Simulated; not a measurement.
C₁₀H₈CrO₄⁺, that is Cr(C6H5OMe)(CO)3 with one electron fewer, relaxed as a doublet with UKS PBE-D4/def2-SVP, starting from the PBE-D4/def2-SVP geometry of the neutral singlet. Force threshold 0.03 eV/Å.

Start:

```xyz
23

Cr   -0.367    0.486   -0.856
C     0.681   -0.160    1.045
O     1.831   -0.840    1.239
C     1.806   -2.261    1.174
C     0.819    1.251    0.865
C    -0.336    2.054    0.668
C    -1.638    1.475    0.657
C    -1.756    0.064    0.765
C    -0.610   -0.763    0.971
H     2.854   -2.592    1.295
H     1.426   -2.610    0.189
H     1.192   -2.701    1.989
H     1.829    1.681    0.857
H    -0.217    3.134    0.504
H    -2.523    2.097    0.474
H    -2.745   -0.409    0.681
H    -0.733   -1.850    1.039
C     0.967   -0.420   -1.716
O     1.825   -1.019   -2.240
C    -0.224    1.825   -2.092
O    -0.137    2.689   -2.874
C    -1.579   -0.312   -1.967
O    -2.366   -0.820   -2.667
```

| step | energy (eV) | largest force component (eV/Å) | SCF passes |
| --- | --- | --- | --- |
| 1 | -47061.1391 | 2.014 | 39 |
| 2 | -47061.3890 | 0.690 | 38 |
| 3 | -47061.4448 | 0.268 | 36 |
| 4 | -47061.4548 | 0.107 | 31 |
| 5 | -47061.4570 | 0.035 | 32 |
| 6 | -47061.4581 | 0.042 | 31 |
| 7 | -47061.4583 | 0.025 | 29 |

Force components are those of the run's own axes.

End:

```xyz
23

Cr   -0.4805    0.5631   -0.9377
C     0.6916   -0.1821    1.0024
O     1.8215   -0.8468    1.1695
C     1.8164   -2.2831    1.2834
C     0.8131    1.2288    0.7760
C    -0.3499    2.0469    0.7124
C    -1.6431    1.4674    0.7699
C    -1.7621    0.0559    0.7846
C    -0.6019   -0.7774    0.8697
H     2.8679   -2.5697    1.4563
H     1.4560   -2.7459    0.3416
H     1.1947   -2.6076    2.1420
H     1.8204    1.6665    0.7389
H    -0.2362    3.1363    0.6107
H    -2.5397    2.0993    0.6917
H    -2.7552   -0.4154    0.7465
H    -0.7259   -1.8675    0.8959
C     0.8649   -0.3515   -1.8581
O     1.6935   -0.9245   -2.4231
C    -0.1017    1.9503   -2.1450
O     0.1419    2.8080   -2.8766
C    -1.6368   -0.4178   -2.0417
O    -2.3489   -1.0332   -2.7093
```

By distances, no bond broke or formed. The bond that changes most is Cr1–C2, from 2.27 to 2.39 Å (atoms count from 1).

No frequencies were taken in this run, so the end may be a saddle point.

It took 2 min on 4 threads of Arm Neoverse N1 on a shared host.
